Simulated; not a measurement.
The numbers below are computed, except where a source is named.
Species: Ti+. Configuration: [Ar] 3d2 4f1 (not the ground configuration). Level of theory: Dirac Kohn-Sham, exchange-only PBE, spin-unpolarised, spherical densities, finite nucleus; open shells fill j = l - 1/2 first; Fermi nuclear charge, rms radius 3.5921 fm (a radial shooting solver on a logarithmic mesh with Libxc functionals).

Normalised radial functions P(r) = r R(r) (large component), r in bohr:

| r | 2p1/2 | 3s1/2 |
|---|---|---|
| 0.005653 | 0.0119 | 0.1134 |
| 0.007601 | 0.0203 | 0.1452 |
| 0.0103 | 0.0351 | 0.1840 |
| 0.01385 | 0.0596 | 0.2265 |
| 0.01877 | 0.1017 | 0.2710 |
| 0.02524 | 0.1689 | 0.3077 |
| 0.0342 | 0.2784 | 0.3252 |
| 0.04598 | 0.4400 | 0.3037 |
| 0.06232 | 0.6763 | 0.2194 |
| 0.08378 | 0.9757 | 0.0604 |
| 0.1136 | 1.3251 | -0.1746 |
| 0.1527 | 1.6340 | -0.4201 |
| 0.2069 | 1.8013 | -0.5756 |
| 0.2782 | 1.7093 | -0.4973 |
| 0.377 | 1.3343 | -0.1084 |
| 0.5069 | 0.8231 | 0.4677 |
| 0.6869 | 0.3649 | 0.9731 |
| 0.9236 | 0.1109 | 1.1029 |
| 1.252 | 0.0191 | 0.8375 |
| 1.696 | 0.0016 | 0.4312 |
| 2.281 | 0.0001 | 0.1493 |
| 3.091 | 0.0000 | 0.0297 |
| 4.156 | 0.0000 | 0.0032 |
| 5.632 | 0.0000 | 0.0001 |
| 7.572 | 0.0000 | 0.0000 |
| 10.26 | 0.0000 | 0.0000 |
| 13.8 | 0.0000 | 0.0000 |
| 18.7 | 0.0000 | 0.0000 |
| 25.14 | 0.0000 | 0.0000 |

2p1/2: eigenvalue -459.55 eV, 0 radial nodes, <r> = 0.288 bohr, 90 % of the charge inside 0.474 bohr. 3s1/2: eigenvalue -73.995 eV, 2 radial nodes at r = 0.0913, 0.400 bohr, <r> = 1.01 bohr, 90 % of the charge inside 1.51 bohr.

Empty levels of this run are not shown, since the potential may be unsettled where no density lies.

The run behind this took 0.12 s on one thread of Arm Neoverse V2. The host was shared, so the time is rough.
